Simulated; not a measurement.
Coulomb parameter of the 5f shell of the protactinium ion Pa3+ in the model configuration [Rn] 5f1 7p1, as a second difference U = [E(n + 0.5) + E(n - 0.5) - 2 E(n)] / (0.5)^2 with all orbitals relaxed. "Bare": the charge of the atom changes with n. "Screened": the 7p shell takes up the change at fixed total charge, which measures U(5f,5f) + U(7p,7p) - 2 U(5f,7p). Calculated with a radial shooting solver on a logarithmic mesh with Libxc functionals: Dirac Kohn-Sham, PBE, spin-unpolarised, spherical densities, point nucleus; open shells are shared between the two j in proportion to 2j + 1.

case              configuration  E - E(n) (eV)
start              [Rn] 5f1 7p1          0.000
bare +0.5        [Rn] 5f1.5 7p1        -13.502
bare -0.5        [Rn] 5f0.5 7p1         16.895
screened +0.5  [Rn] 5f1.5 7p0.5         -5.604
screened -0.5  [Rn] 5f0.5 7p1.5          6.742

U(bare) = 13.572 eV, U(screened by 7p) = 4.553 eV.

Cost: 5 timed runs behind this took 0.33 to 0.35 s of wall time each (median 0.34 s), on one thread (processor not recorded).
